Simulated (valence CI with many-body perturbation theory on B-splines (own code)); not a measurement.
# Which ion has this spectrum?

A relativistic CI+MBPT calculation for an atom or ion with 14 electrons gives these levels (eV):

```tsv
J	Parity	E	g
0	even	0.0	
1	even	821.4	1.48
2	even	832.5	1.15
2	odd	1047.8	1.49
1	odd	1078.8	1.04
2	odd	1095.6	0.75
1	odd	1155.6	0.89
2	odd	1301.9	1.27
3	odd	1304.4	1.09
1	even	1327.7	0.46
2	even	1337.3	1.10
3	even	1528.2	1.33
2	even	1545.9	1.03
2	even	1663.5	1.31
```

The energies are calculated, and their last digits are not significant.

**Question.** Which is it?
A. Fr73+
B. At71+
C. Th76+
D. Ra74+

**Answer.** D. Ra74+, ground level (3s^2 3p1/2^2) J=0.

Run time: a run of the calculation behind this took 1.8 min of wall time on one thread of Arm Neoverse V2. The host was shared with other jobs, which can slow a run.
